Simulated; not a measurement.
Bk60+, 37 electrons, occupied as [Kr] 4d1. Method: scalar-relativistic Kohn-Sham, PBE, spin-unpolarised, spherical densities, point nucleus; computed with a radial shooting solver on a logarithmic mesh with Libxc functionals.

Normalised radial functions P(r) = r R(r), r in bohr:

r	3p	3d	4p
0.001329	0.0412	0.0003	0.0247
0.00169	0.0600	0.0006	0.0360
0.002148	0.0872	0.0010	0.0523
0.002709	0.1249	0.0019	0.0749
0.003444	0.1801	0.0035	0.1080
0.004378	0.2581	0.0066	0.1546
0.005521	0.3619	0.0121	0.2166
0.007019	0.5068	0.0224	0.3029
0.008852	0.6895	0.0404	0.4112
0.01125	0.9248	0.0734	0.5497
0.01431	1.1984	0.1315	0.7087
0.01804	1.4718	0.2263	0.8633
0.02293	1.7052	0.3861	0.9858
0.02916	1.7911	0.6352	1.0075
0.03677	1.6140	0.9841	0.8574
0.04674	1.0477	1.4621	0.4603
0.05895	0.1017	2.0014	-0.1528
0.07494	-1.1455	2.5355	-0.8779
0.09526	-2.3075	2.8741	-1.3720
0.1201	-2.9195	2.8455	-1.2559
0.1527	-2.7583	2.3803	-0.3445
0.1926	-1.9800	1.6376	0.9897
0.2448	-1.0251	0.8582	2.0587
0.3113	-0.3630	0.3228	2.1511
0.3925	-0.0854	0.0841	1.4309
0.499	-0.0108	0.0124	0.5864
0.6344	-0.0007	0.0009	0.1381
0.8	0.0000	0.0000	0.0180

3p: eigenvalue -8550.4 eV, 1 radial node at r = 0.0602 bohr, <r> = 0.139 bohr, 90 % of the charge inside 0.208 bohr. 3d: eigenvalue -7554.4 eV, 0 radial nodes, <r> = 0.127 bohr, 90 % of the charge inside 0.195 bohr. 4p: eigenvalue -4194.2 eV, 2 radial nodes at r = 0.0560, 0.163 bohr, <r> = 0.284 bohr, 90 % of the charge inside 0.405 bohr.

Run time: the calculation behind this needed 0.11 s (wall time) on one thread (processor not recorded).
